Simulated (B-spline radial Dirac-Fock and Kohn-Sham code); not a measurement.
# Compton profile of Pu⁴⁺

System: the Pu⁴⁺ ion in the configuration 1s2 2s2 2p6 3s2 3p6 3d10 4s2 4p6 4d10 4f14 5s2 5p6 5d10 5f3 6s2 6p6 7p1 (not the ground configuration).

Input of the calculation (task.json; shells as n, l, electrons):

```json
{"items": [{
  "Z": 94,
  "q": 4,
  "cfg": [[1, 0, 2], [2, 0, 2], [2, 1, 6], [3, 0, 2], [3, 1, 6], [3, 2, 10], [4, 0, 2], [4, 1, 6], [4, 2, 10], [4, 3, 14], [5, 0, 2], [5, 1, 6], [5, 2, 10], [5, 3, 3], [6, 0, 2], [6, 1, 6], [7, 1, 1]],
  "A": 244,
  "rrms": 5.8948,
  "do": ["scatter"],
  "s": [0.0, 0.05, 0.1, 0.15, 0.2, 0.25, 0.3, 0.35, 0.4, 0.45, 0.5, 0.6, 0.7, 0.8, 0.9, 1.0, 1.1, 1.2, 1.4, 1.6, 1.8, 2.0, 2.5, 3.0, 3.5, 4.0, 5.0, 6.0],
  "pz": [0, 0.1, 0.2, 0.3, 0.4, 0.5, 0.6, 0.8, 1.0, 1.2, 1.4, 1.6, 1.8, 2.0, 2.5, 3.0, 4.0, 5.0, 7.0, 10.0, 15.0, 20.0, 30.0, 40.0, 60.0, 100.0],
  "hv_scatter": [1000, 2000, 8047.8, 17479.3, 50000, 200000, 500000, 1000000]
}]}
```

Command: `python xray_run.py task.json out`

Method: the impulse approximation on Dirac-Fock orbitals of the configuration average with a finite nucleus. Computed with an atomic code on a B-spline grid. pz is in atomic units of momentum; subshell profiles are per electron, for a selection of subshells; open shells are spread over both j values by their weights.

```
 pz   J total   J 3d5/2   J 4p3/2   J 4d5/2   J 7p3/2
  0     9.831    0.0245    0.0772    0.0586     0.795
0.2     9.754    0.0245    0.0772    0.0586     0.776
0.3     9.620    0.0245    0.0772    0.0586     0.716
0.4     9.400    0.0245    0.0772    0.0586     0.602
0.5     9.105    0.0245    0.0772    0.0586     0.454
0.6     8.769    0.0245    0.0772    0.0586     0.307
0.8     8.083    0.0245    0.0772    0.0586     0.114
  1     7.455    0.0245    0.0771    0.0585    0.0624
1.2     6.886    0.0245    0.0769    0.0585    0.0597
1.4     6.379    0.0245    0.0767    0.0585    0.0521
1.6     5.951    0.0245    0.0764    0.0585    0.0363
1.8     5.599    0.0245    0.0759    0.0585    0.0215
  2     5.304    0.0245    0.0753    0.0585    0.0118
2.5     4.667    0.0245    0.0729    0.0582   0.00471
  3     4.051    0.0245    0.0693    0.0577   0.00448
  4     3.021    0.0245    0.0583    0.0553   0.00223
  5     2.432    0.0245    0.0444    0.0503  0.000685
  7     1.812    0.0242    0.0196    0.0342  0.000423
 10     1.122    0.0228   0.00629    0.0122  0.000122
 15    0.5558    0.0174   0.00501   0.00254  4.42e-05
 20    0.3194    0.0109   0.00200   0.00230  2.18e-05
 30    0.1295   0.00305  0.000390  0.000977  3.19e-06
 40   0.06260  0.000766  0.000347  0.000263  2.83e-06
 60   0.02067  6.01e-05  0.000111  2.07e-05    < 1e-6
100  0.004957  1.21e-06  8.49e-06    < 1e-6    < 1e-6
```

J(0) = 9.831. The 6p3/2 subshell gives the largest part, 15 %.

Mean momentum ⟨p⟩ by subshell (a.u.): 1s1/2 116, 2s1/2 41.2, 2p1/2 53.4, 2p3/2 42.4, 3s1/2 20.4, 3p1/2 24.2, 3p3/2 20.9, 3d3/2 25.1, 3d5/2 24.2, 4s1/2 10.9, 4p1/2 12.3, 4p3/2 10.9, 4d3/2 12.3, 4d5/2 11.9, 4f5/2 13.0, 4f7/2 12.8, 5s1/2 5.49, 5p1/2 5.92, 5p3/2 5.29, 5d3/2 5.40, 5d5/2 5.21, 5f5/2 4.34, 5f7/2 4.26, 6s1/2 2.47, 6p1/2 2.56, 6p3/2 2.26, 7p1/2 1.10, 7p3/2 1.03.
